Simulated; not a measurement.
Se III, 32 electrons, occupied as [Ar] 3d10 4s2 4p1 4d1 (not the ground configuration). Calculated with a radial shooting solver on a logarithmic mesh with Libxc functionals: Dirac Kohn-Sham, PBEsol, spin-unpolarised, spherical densities, finite nucleus; open shells fill j = l - 1/2 first; Fermi nuclear charge, rms radius 4.14 fm.

Radial electron density D(r) = 4 pi r^2 rho(r):

```
   r/bohr * D(r) (the largest magnitude, 49.3, reaches the edge; | marks zero)
 0.002588 |  *
 0.002988 |  *
 0.003424 |   *
 0.003954 |    *
  0.00453 |      *
 0.005232 |       *
 0.005994 |         *
 0.006922 |            *
 0.007931 |              *
 0.009159 |                  *
  0.01049 |                     *
  0.01212 |                         *
  0.01388 |                             *
  0.01603 |                                  *
  0.01837 |                                      *
  0.02122 |                                         *
  0.02431 |                                            *
  0.02807 |                                              *
  0.03242 |                                              *
  0.03714 |                                             *
  0.04289 |                                           *
  0.04914 |                                        *
  0.05675 |                                      *
  0.06502 |                                     *
  0.07509 |                                       *
  0.08603 |                                          *
  0.09936 |                                              *
   0.1138 |                                                   *
   0.1315 |                                                      *
   0.1506 |                                                      *
   0.1739 |                                                 *
   0.1993 |                                           *
   0.2302 |                                   *
   0.2637 |                              *
   0.3045 |                            *
   0.3489 |                              *
   0.4029 |                                  *
   0.4616 |                                    *
   0.5331 |                                  *
   0.6157 |                             *
   0.7054 |                      *
   0.8146 |               *
   0.9333 |          *
    1.078 |      *
    1.235 |    *
    1.426 |   *
    1.634 |  *
    1.887 | *
    2.162 | *
    2.497 |*
     2.86 |*
    3.304 *
    3.785 *
    4.371 *
    5.008 *
    5.783 *
    6.626 *
    7.652 *
    8.767 *
```

D(r) has 3 maxima, at r = 0.0309, 0.139, 0.469 bohr, and minima at 0.0650, 0.297 bohr, inside which lie 2.10, 10.99 electrons.

Cost: the run behind this needed 0.15 s of wall time on one thread of Arm Neoverse N1. The host was shared, so the time is rough.
